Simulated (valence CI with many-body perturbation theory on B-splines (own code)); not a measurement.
Results of a calculation; reference values are marked as such.
**Fr LVI: magnetic and hyperfine properties of the levels**

Level of theory: valence CI with perturbative core correlation (CI+MBPT): four valence electrons over a frozen Dirac-Fock core [Ar] 3d10, radial functions for each j: 11 s, 11 p, 9 d, 7 f, 5 g, 2 h, 1 i, with the one-electron correlation potential Σ1 (screened to all orders), the two-electron term Σ2, the three-electron term Σ3, Breit, model QED; selected single and double excitations, second order for the rest (own B-spline code, finite nucleus).

The last digits are not significant, and no measured levels were compared; by estimate large intervals hold to a few tenths of a per cent, small ones and those within an open d or f shell to about a per cent.

A/g_I is the dipole constant over the nuclear g factor μ/I (μ in nuclear magnetons, uniformly magnetised nucleus), B/Q the quadrupole constant per barn. Both hold the static response of the core; the bare values leave it out. Large factors of s and p1/2 electrons are usually good to 5 to 10 %; those of open d and f shells near neutrality can be off by tens of per cent, and small factors of p3/2, d and f electrons come from cancelling terms and can be off by a factor of two or in sign, in half-filled shells by more. B is blank for J = 1/2, where it vanishes, and for nearly pure S terms. Energies count from the lowest level. Levels with J = 0 are left out.

Levels are named by their leading jj configuration (3d3/2^4 stands for four electrons in 3d with j = 3/2), which in mixed levels can hold well under half, so a name can repeat and another be missing. Letters in brackets count levels of one name in rising energy.

```csv
Level,E (eV),g,A/g_I (MHz),A/g_I bare,B/Q (MHz/b),B/Q bare
(4s^2 4p1/2 4p3/2) J=1,224.20,1.494,-187000,-184000,118000,115000
(4s^2 4p1/2 4p3/2) J=2,229.56,1.167,411000,400000,220000,214000
(4s 4p1/2^2 4p3/2) J=2,355.89,1.529,1030000,999000,223000,217000
(4s 4p1/2^2 4p3/2) J=1,374.25,1.098,-787000,-766000,138000,134000
(4s^2 4p1/2 4d3/2) J=2,423.81,0.756,370000,362000,48500,48000
(4s^2 4p1/2 4d3/2) J=1,447.73,0.846,-285000,-276000,22300,22100
(4s^2 4p3/2^2) J=2,457.90,1.318,114000,109000,16000,15600
(4s^2 4p1/2 4d5/2) J=2,483.63,1.291,-167000,-161000,29200,28900
(4s^2 4p1/2 4d5/2) J=3,484.79,1.111,241000,235000,32000,31700
(4s 4p1/2^2 4d3/2) J=1,557.03,0.450,-880000,-853000,21000,20800
(4s 4p1/2^2 4d3/2) J=2,561.91,1.131,968000,942000,39900,39500
(4s 4p1/2 4p3/2^2) J=2 [a],575.17,1.547,658000,639000,53000,51700
(4s 4p1/2 4p3/2^2) J=3,586.44,1.320,912000,886000,8210,8090
(4s 4p1/2 4p3/2^2) J=1 [a],603.24,1.296,1070000,1040000,-169000,-164000
(4s 4p1/2 4p3/2^2) J=2 [b],605.18,1.084,-6650,-6810,-25000,-24400
(4s 4p1/2 4p3/2^2) J=1 [b],607.02,1.347,345000,335000,122000,119000
(4s 4p1/2^2 4d5/2) J=3,613.59,1.345,644000,627000,35600,35200
(4s 4p1/2^2 4d5/2) J=2,623.67,1.031,-579000,-561000,23900,23900
(4s^2 4p3/2 4d3/2) J=2,668.34,1.050,61100,59700,-8950,-8680
(4s^2 4p3/2 4d3/2) J=3,670.60,1.088,92600,90600,257000,251000
(4s^2 4p3/2 4d3/2) J=1,670.73,1.106,97800,95600,-109000,-107000
(4s^2 4p1/2 4f5/2) J=3,699.52,0.819,220000,215000,15600,14100
(4s^2 4p3/2 4d5/2) J=4,703.25,1.243,56000,54800,285000,278000
(4s^2 4p1/2 4f5/2) J=2,707.18,0.876,-212000,-204000,5450,4520
(4s^2 4p3/2 4d5/2) J=2,709.62,1.237,48200,47900,-155000,-151000
(4s^2 4p1/2 4f7/2) J=3,718.60,1.196,-143000,-138000,5920,4260
(4s^2 4p1/2 4f7/2) J=4,718.87,1.081,173000,170000,4970,3140
(4s^2 4p3/2 4d5/2) J=3,725.40,1.202,60900,59700,-3680,-3070
(4s^2 4p3/2 4d5/2) J=1,729.44,1.070,-29500,-26100,36600,35900
(4p1/2^2 4p3/2^2) J=2,736.06,1.302,125000,122000,22800,22200
(4s 4p1/2 4p3/2 4d3/2) J=1 [a],770.12,1.137,390000,380000,-111000,-108000
(4s 4p1/2 4p3/2 4d3/2) J=2 [a],770.78,1.086,316000,307000,-48100,-46800
(4s 4p1/2 4p3/2 4d3/2) J=3 [a],774.39,1.136,575000,559000,66500,65000
(4s 4p1/2 4p3/2 4d3/2) J=4,784.91,1.166,690000,671000,213000,208000
```

Run time: the run behind this took 3.3 min on one thread of Arm Neoverse V1. The host was shared, so the time is rough.
